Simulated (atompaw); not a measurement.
# Before and after: PAW (atompaw) potential for americium

atompaw 4.2.0.5 input, output lines left out:

```
Am 95
GGA-PBESOL scalarrelativistic loggrid 2001 logderivrange -6 5 276
7 7 6 5 0 0
7 0 0.5
7 1 0
6 2 0
5 3 7
0 0 0
c
c
c
c
c
v
v
c
c
c
c
v
v
c
c
c
v
c
c
3
3.00 2.40 2.60 1.65
n
n
y
-0.35
n
y
0.05
y
0.85
n
bloechl besselshape
bessel
```

Change: local potential bessel scheme, radius 1.72 bohr.

Cutoffs: the cutoffs (Ry, on a coarse ladder) from which the occupation-weighted sum of valence levels, in a spherical-Bessel basis at the reference potential, stays within 10 and 1 mRy of its value at 400 Ry; they do not see the model core or the augmentation charge, which bear on the density cutoff.

What does the change do?

The potential gets harder (15 Ry and 21 Ry → 18 Ry and 21 Ry); both files keep a bound ghost (f); the range in which the s phases agree narrows (upper end 3.2 → 1.7).

| quantity | base | changed |
| --- | --- | --- |
| cutoff, loose | 15 Ry | 18 Ry |
| cutoff, tight | 21 Ry | 21 Ry |
| loose cutoff by channel (10 mRy a level) | s 12 Ry, p 12 Ry | s 12 Ry, p 15 Ry |
| bound ghosts | f | f |
| s: phases at 3.01 bohr within 0.05 rad from the reference energy up to (Ry; the scan ends near 5) | 3.2 | 1.7 |
| p: phases at 3.01 bohr within 0.05 rad from the reference energy up to (Ry; the scan ends near 5) | to the end of the scan | 3.8 |
| d: phases at 3.01 bohr within 0.05 rad from the reference energy up to (Ry; the scan ends near 5) | 0.4 | 0.1 |
| f: phases at 3.01 bohr within 0.05 rad from the reference energy up to (Ry; the scan ends near 5) | 3.8 | 3.9 |
| lowest overlap eigenvalue by channel | s 0.42, p 0.55, d 0.00, f 0.17 | s 0.40, p 0.61, d 0.00, f 0.20 |

 A true bound ghost makes a file unfit for plane-wave use even where its test errors are small: the radial tests pick states by their node count and pass the ghost by. The cutoffs see the waves, projectors and local potential, not the compensation charge or the core.

The phases are scanned on a grid, which can step over a narrow ghost, so a range of agreement may be shorter than given.

Cost: of two timed runs behind this, the shorter took 13 s of wall time and the longer 14 s, on one thread (processor not recorded).
